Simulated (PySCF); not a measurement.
A PySCF script (with the pyscf-properties extension) for the NMR shieldings of `C=C[C@H]1C[C@@](Br)(CC#N)C1`, C8H10BrN, on a GFN2-xTB geometry:

```python
import basis_set_exchange as bse
import numpy as np
from pyscf import gto, dft
from pyscf.prop import nmr

atoms = """
C     3.071826   -0.299880    0.751216
C     1.781003   -0.048848    0.637195
C     0.920965   -0.580297   -0.456473
C    -0.304406   -1.399214    0.017163
C    -1.235201   -0.435219   -0.726792
Br   -2.092646   -1.278825   -2.305818
C    -2.345982    0.221135    0.088815
C    -1.806314    0.868209    1.258448
N    -1.358470    1.373175    2.180469
C    -0.037632    0.442674   -1.109255
H     3.659087    0.092687    1.563172
H     3.595895   -0.912313    0.035161
H     1.269964    0.564642    1.368190
H     1.525303   -1.117289   -1.188512
H    -0.446821   -1.378554    1.097815
H    -0.327650   -2.432371   -0.321640
H    -2.867317    0.969215   -0.517592
H    -3.072764   -0.532300    0.410639
H     0.110278    0.598273   -2.175554
H    -0.044266    1.411754   -0.609684
"""
names = dict.fromkeys(["C", "Br", "N", "H"], "pcSseg-1")
basis = {el: gto.basis.parse(bse.get_basis(n, elements=[el], fmt="nwchem")) for el, n in names.items()}
mol = gto.M(atom=atoms, basis=basis, charge=0, verbose=0)
mf = dft.RKS(mol, xc="PBE0")
mf.grids.level = 2
mf.grids.alignment = dft.numint.BLKSIZE   # the property module wants whole blocks of grid points
mf.conv_tol = 1e-9
mf.kernel()

calc = nmr.RKS(mf)   # GIAO
C = mf.mo_coeff
Co = C[:, mf.mo_occ > 0]
resp = mf.gen_response(singlet=True, hermi=2)
def vind(x):   # induced exchange potential for any number of trial vectors
    d = np.einsum("pi,xij,qj->xpq", C, 2 * x.reshape(-1, C.shape[1], Co.shape[1]), Co, optimize=True)
    return np.einsum("xpq,pi,qj->xij", resp(d - d.transpose(0, 2, 1)), C, Co, optimize=True).ravel()
mo1, _ = nmr.rhf.solve_mo1(calc, with_cphf=vind)
sigma = calc.kernel(mo1)
for i, s in enumerate(sigma):   # ppm
    w = np.linalg.eigvalsh((s + s.T) / 2)
    print("%2d %-2s iso %8.1f  s11 %8.1f  s22 %8.1f  s33 %8.1f" % (i, mol.atom_pure_symbol(i), w.mean(), *w))
```

Q: Give the expected output.

A: 
```
 0 C  iso     65.6  s11    -44.4  s22     83.5  s33    157.8
 1 C  iso     38.0  s11    -85.2  s22     48.5  s33    150.8
 2 C  iso    153.3  s11    138.5  s22    151.4  s33    170.1
 3 C  iso    140.7  s11    117.8  s22    129.5  s33    174.9
 4 C  iso    115.2  s11     85.0  s22    102.7  s33    158.1
 5 Br iso   1830.8  s11   1211.3  s22   1358.4  s33   2922.7
 6 C  iso    152.4  s11    127.9  s22    152.6  s33    176.5
 7 C  iso     63.5  s11    -51.3  s22    -46.9  s33    288.8
 8 N  iso    -33.8  s11   -211.2  s22   -194.1  s33    303.8
 9 C  iso    141.2  s11    118.9  s22    130.8  s33    174.0
10 H  iso     26.4  s11     23.4  s22     24.9  s33     31.0
11 H  iso     26.4  s11     22.8  s22     25.2  s33     31.1
12 H  iso     25.0  s11     22.3  s22     22.4  s33     30.3
13 H  iso     28.5  s11     24.1  s22     28.6  s33     32.9
14 H  iso     29.0  s11     27.1  s22     27.5  s33     32.3
15 H  iso     28.6  s11     24.7  s22     28.4  s33     32.6
16 H  iso     28.8  s11     22.9  s22     30.1  s33     33.4
17 H  iso     28.8  s11     22.9  s22     30.1  s33     33.4
18 H  iso     28.6  s11     24.7  s22     28.3  s33     32.7
19 H  iso     28.9  s11     27.0  s22     27.4  s33     32.3
```

These numbers come from an equivalent density-fitted implementation of the same equations, which agrees with the script to about 0.01 ppm for H and up to a few tenths of a ppm for heavy atoms, so last digits may differ.

Relativistic effects, spin–orbit coupling among them, are left out; they matter for Br and for the light atoms bonded to it.

Size and cost of the density-fitted run: 244 basis functions, 74 s wall time on 1 thread of an INTEL XEON PLATINUM 8581C, shared host; peak memory 1.1 GiB.

Hardware: one thread of Intel Xeon Platinum 8581C. The machine was shared with other jobs.
